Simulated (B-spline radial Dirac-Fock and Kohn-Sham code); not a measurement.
## L3 emission of Th

System: the free thorium atom, [Rn] 5f2 6d2 (an excited configuration).

Input of the calculation (task.json; shells as n, l, electrons):

```json
{"items": [{
  "Z": 90,
  "q": 0,
  "cfg": [[1, 0, 2], [2, 0, 2], [2, 1, 6], [3, 0, 2], [3, 1, 6], [3, 2, 10], [4, 0, 2], [4, 1, 6], [4, 2, 10], [4, 3, 14], [5, 0, 2], [5, 1, 6], [5, 2, 10], [5, 3, 2], [6, 0, 2], [6, 1, 6], [6, 2, 2]],
  "A": 232,
  "rrms": 5.7848,
  "do": ["binding", "quiet", "decay"],
  "holes": ["K", "L1", "L2", "L3", "M1", "M2", "M3", "M4", "M5", "N1", "N2", "N3", "N4", "N5", "N6", "N7"]
}]}
```

Run with: `python xray_run.py task.json out`

Model: a relativistic independent-particle model: LDA orbitals of the hole state, radiative multipoles to third order, Auger rates from the Coulomb interaction with a continuum orbital, Dirac-Fock energies. Program: an atomic code on a B-spline grid.

| line | multipole | energy (eV) | width (meV) | share (%) |
| --- | --- | --- | --- | --- |
| Lℓ | E1 | 11109.4 | 142 | 4.41 |
| L3-M2 | E2 | 11463.1 | 1.80 | 0.0560 |
| L3-M3 | E2 | 12247.2 | 1.64 | 0.0507 |
| Lα2 | E1 | 12807.7 | 249 | 7.73 |
| Lα1 | E1 | 12966.4 | 2190 | 67.9 |
| Lβ6 | E1 | 14964.5 | 36.4 | 1.13 |
| Lβ15 | E1 | 15581.7 | 48.9 | 1.52 |
| Lβ2 | E1 | 15619.4 | 447 | 13.9 |
| L3-N7 | E2 | 15965.0 | 3.26 | 0.101 |
| Lβ7 | E1 | 16002.2 | 9.11 | 0.283 |
| L3-O4 | E1 | 16204.6 | 8.93 | 0.277 |
| Lβ5 | E1 | 16211.4 | 81.6 | 2.53 |
| L3-P1 | E1 | 16251.7 | 1.81 | 0.0561 |
| L3-P5 | E1 | 16295.0 | 1.11 | 0.0343 |

The listed lines hold 99.9 % of the radiative rate. The radiative width is 3.22 eV in the length form and 3.27 eV in the velocity form; the two differ because the transition energies are not eigenvalue differences of the potential that gave the orbitals.
